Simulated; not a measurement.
Pulling on the Ga1–H2 bond in GaH4N (SMILES [NH2][GaH2]) (multiplicity 1 held, fragments rigid). Energies count from the point at 1.562 Å.
Geometry at that point (charge 0, multiplicity 1):
```xyz
6

Ga     0.0071    -0.1752    -0.3421
H     -1.2916    -0.0769    -1.2036
H      1.3319    -0.9094    -0.7224
N     -0.0268     0.6560     1.2808
H     -0.8205     1.1614     1.6389
H      0.7460     0.6643     1.9262
```

R- and RO- levels are restricted; in cc, def2 and unpolarised 6-31G sets they are followed outwards from rest. U- levels take the lowest unrestricted solution at each point, which mixes spins at long bonds. Active spaces are followed from a long bond inwards. Curves can end on different states.

Correlated levels freeze the cores. Filled d and f shells under p-block atoms count as core.

Run with an electronic-structure code.

```tsv
level	energy at R = 4.997 Å (kcal/mol)
R-HF/cc-pVDZ	156.72
U-HF/cc-pVDZ	65.75
U-MP2/cc-pVDZ	(withheld)
U-CCSD/cc-pVDZ	81.93
R-CCSD(T)/cc-pVDZ	74.43
R-CCSDT/cc-pVDZ	82.49
R-CCSDT(Q)/cc-pVDZ	81.52
FIC-MRCISD on CASSCF(2,2)/cc-pVDZ	81.61
FIC-MRCISD+Q on CASSCF(2,2)/cc-pVDZ	82.34
```

At this length R-CCSD(T) falls well below R-CCSDT and the multireference levels because perturbative triples on a closed-shell reference overshoot as the bond breaks, so its 74.43 kcal/mol is a failure of the method and not the bond's true energy.

Problem. Complete the blanks.

Solution. 
- U-MP2/cc-pVDZ, energy at R = 4.997 Å (kcal/mol): 78.65

Doubts at one or more of the structures used: a restricted determinant that unrestricted orbitals would lower (R-HF/cc-pVDZ, R-CCSD(T)/cc-pVDZ, R-CCSDT/cc-pVDZ, R-CCSDT(Q)/cc-pVDZ); a spin-contaminated determinant (U-HF/cc-pVDZ, U-MP2/cc-pVDZ, U-CCSD/cc-pVDZ); other coupled-cluster roots lie near (R-CCSD(T)/cc-pVDZ, R-CCSDT/cc-pVDZ, R-CCSDT(Q)/cc-pVDZ); T1 above 0.05 (R-CCSD(T)/cc-pVDZ, R-CCSDT/cc-pVDZ, R-CCSDT(Q)/cc-pVDZ).
